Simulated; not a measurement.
Reactions of CH4TeZn (`[CH3][Zn][TeH]`).

Isolated molecules relaxed with PBE0-D4/def2-TZVP; ΔE leaves out vibrations. CCSD(T)/CBS adds triple-zeta CCSD(T) − MP2 to the extrapolated MP2 energy (def2 sets, frozen cores). This one scheme is used for every species. DFT in def2-TZVPP. def2 core potentials past Kr. For As, Ge, Se, Te outer-core shells are correlated without core-valence functions, which leaves a few kJ/mol of doubt a bond. Scalar relativity is left out up to krypton. Each species was taken in one conformer, which may not be the lowest.

```tsv
reaction	PBE0-D4 (kJ/mol)	ωB97X-V (kJ/mol)	B2PLYP (kJ/mol)
`[CH3][Zn][TeH]` + PH₃ → `[CH3][Zn][PH2]` + H₂Te	71	72	75
`[CH3][Zn][TeH]` + `OCB(O)O` → `OB(O)[TeH]` + `[CH3][Zn][CH2]O`	152	153	152
`[CH3][Zn][TeH]` + `NPS[SiH3]` → `[CH3][Zn][S][SiH3]` + `NP[TeH]`	9	10	7
`[CH3][Zn][TeH]` + `N[AsH2]` → `N[AsH][TeH]` + `[CH3][ZnH]`	58	64	61
`[CH3][Zn][TeH]` + `NC[O][GeH3]` → `[GeH3][O]C[TeH]` + `[CH3][Zn][NH2]`	115	110	105
`[CH3][Zn][TeH]` + BH₃ → `B[TeH]` + `[CH3][ZnH]`	38	44	43
`[CH3][Zn][TeH]` + `C#COC=N` → `[CH3][Zn][O]C=N` + `C#C[TeH]`	8	-5	-10
`[CH3][Zn][TeH]` + `F[Si](F)(F)S` → `[CH3][Zn][S][Si](F)(F)F` + H₂Te	0	-3	2
`[CH3][Zn][TeH]` + `O[SiH](O)S` → `O[Si](O)(S)[TeH]` + `[CH3][ZnH]`	61	64	71
`[CH3][Zn][TeH]` + `[SiH3][SeH]` → `[SeH][SiH2][TeH]` + `[CH3][ZnH]`	62	65	70
```

Give the CCSD(T)/CBS values in the same order. (Best estimate.)

Computed: 77, 155, 8, 67, 103, 48, -13, 2, 71, 70 kJ/mol.

Largest T1 diagnostic: 0.016, for `[CH3][Zn][O]C=N`.

Wall-clock times of runs on species here (3 to 11 atoms): PBE0-D4/def2-TZVPP single point (27 runs), 0.25 to 5.5 s each on 2 to 4 threads, plus one NVIDIA H100 GPU for one of the runs; CCSD(T)/def2-TZVPP single point (19 runs), 0.75 s to 4.5 min each on 2 to 4 threads. They ran on various AMD EPYC, Arm Neoverse and Intel Xeon processors (where recorded). Some hosts and some GPUs were shared with other jobs. The program was a development build.
